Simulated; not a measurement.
One geometry of Ni tetrapyrazinoporphyrazine (C24H8N16Ni), several levels of theory.

```yaml
crystal:
  periodic: [false, false, false]
  atoms:
    - {symbol: C, position_ang: [0.696334, 6.350895, -0.005904]}
    - {symbol: C, position_ang: [-0.720707, 6.348535, -0.006564]}
    - {symbol: N, position_ang: [-1.450528, 5.232566, -0.006077]}
    - {symbol: C, position_ang: [-0.708784, 4.124587, -0.004701]}
    - {symbol: C, position_ang: [0.691812, 4.126926, -0.003729]}
    - {symbol: N, position_ang: [1.429872, 5.237363, -0.004374]}
    - {symbol: C, position_ang: [1.108442, 2.730732, -0.001736]}
    - {symbol: N, position_ang: [2.371477, 2.381756, 0.000547]}
    - {symbol: C, position_ang: [2.725080, 1.120066, 0.001533]}
    - {symbol: N, position_ang: [1.908056, 0.004138, -0.000657]}
    - {symbol: C, position_ang: [2.728761, -1.109056, -0.000819]}
    - {symbol: N, position_ang: [2.379489, -2.371945, -0.003435]}
    - {symbol: C, position_ang: [1.117740, -2.725300, -0.004441]}
    - {symbol: N, position_ang: [0.001780, -1.908348, -0.002393]}
    - {symbol: C, position_ang: [-1.111349, -2.729170, -0.001604]}
    - {symbol: N, position_ang: [-2.374312, -2.380116, 0.001669]}
    - {symbol: C, position_ang: [-2.727882, -1.118408, 0.003170]}
    - {symbol: N, position_ang: [-1.910999, -0.002404, 0.000402]}
    - {symbol: C, position_ang: [-2.731804, 1.110745, 0.001026]}
    - {symbol: N, position_ang: [-2.382550, 2.373660, -0.001474]}
    - {symbol: C, position_ang: [-1.120736, 2.726968, -0.003107]}
    - {symbol: N, position_ang: [-0.004763, 1.909995, -0.001835]}
    - {symbol: C, position_ang: [-4.128005, 0.694015, 0.005303]}
    - {symbol: N, position_ang: [-5.238548, 1.431920, 0.007806]}
    - {symbol: C, position_ang: [-6.351975, 0.698226, 0.012427]}
    - {symbol: C, position_ang: [-6.349412, -0.718819, 0.014452]}
    - {symbol: N, position_ang: [-5.233354, -1.448501, 0.011602]}
    - {symbol: C, position_ang: [-4.125492, -0.706591, 0.007034]}
    - {symbol: C, position_ang: [-0.694662, -4.125375, -0.003832]}
    - {symbol: N, position_ang: [-1.432595, -5.235902, -0.003381]}
    - {symbol: C, position_ang: [-0.698854, -6.349323, -0.005026]}
    - {symbol: C, position_ang: [0.718196, -6.346784, -0.007016]}
    - {symbol: N, position_ang: [1.447856, -5.230720, -0.007435]}
    - {symbol: C, position_ang: [0.705915, -4.122898, -0.005815]}
    - {symbol: C, position_ang: [4.124944, -0.692535, 0.002262]}
    - {symbol: N, position_ang: [5.235266, -1.430780, 0.003539]}
    - {symbol: C, position_ang: [6.348884, -0.697388, 0.006673]}
    - {symbol: C, position_ang: [6.346661, 0.719647, 0.008140]}
    - {symbol: N, position_ang: [5.230788, 1.449654, 0.006768]}
    - {symbol: C, position_ang: [4.122708, 0.708061, 0.003908]}
    - {symbol: H, position_ang: [1.237038, 7.305247, -0.006607]}
    - {symbol: H, position_ang: [-1.264606, 7.301076, -0.007475]}
    - {symbol: H, position_ang: [-7.306398, 1.238785, 0.014758]}
    - {symbol: H, position_ang: [-7.301868, -1.262852, 0.018588]}
    - {symbol: H, position_ang: [-1.239440, -7.303732, -0.004629]}
    - {symbol: H, position_ang: [1.262246, -7.299222, -0.008123]}
    - {symbol: H, position_ang: [7.303187, -1.238189, 0.008084]}
    - {symbol: H, position_ang: [7.299286, 1.263421, 0.010507]}
    - {symbol: Ni, position_ang: [-0.001495, 0.000873, -0.001309]}
basis:
  gaussian: {orbitals: 6-31G, fitting: {mean_field: def2-universal-jkfit}, initial_orbitals: start.molden}
hamiltonian: {xc: hf}
scf: {omitted_lower_state_checks: [starts]}
output: {orbitals: {seedname: orbitals}}
```

The file start.molden holds the orbitals of an earlier run on this structure, at another level or in another basis.

```sh
$ dft run in.yaml --threads 4 --pin off --events-out ev --progress --plain --max-ram 66560MiB --backend cuda --devices 0, --max-vram 37GiB
```

Output, abridged:

```
Functional definition: HF
3440 factors; integrals over basis functions are off by at most 3.4e-2 eV
mean field evaluation 1: about -89531.5771 eV, gradient 5.4e1 eV
mean field evaluation 2: about -89537.4742 eV, gradient 4.0e0 eV
mean field evaluation 4: about -89537.5680 eV, gradient 1.0e-4 eV
mean field -89537.56803933 eV, -3290.4449347019 hartree, gradient 2.3e-5 eV, S^2 0.000000; 0 other end points of the search recorded, 0 dependent functions left out
reference -89537.56803933 eV, -3290.4449347019 hartree; 146, 146 occupied and 259, 259 virtual orbitals, 3440 factors
Total energy: -89537.56803933 eV, -3290.4449347019 hartree
Checks for a lower state left out: starts
```

It took 9.5 s on 4 threads of AMD EPYC 7R13 on a shared host and a share (37 GiB) of an NVIDIA H100 80GB HBM3, peak host memory 0.92 GiB.

Geometry: r2SCAN-D4/def2-SVP.

The 6-31G sets use Cartesian d functions. Single mean-field runs in 6-31G are fitted with def2-universal-jkfit. The restricted singlet is unstable towards broken spin symmetry in Hartree–Fock (as tested in another run); at HF/6-31G this wasn't settled.
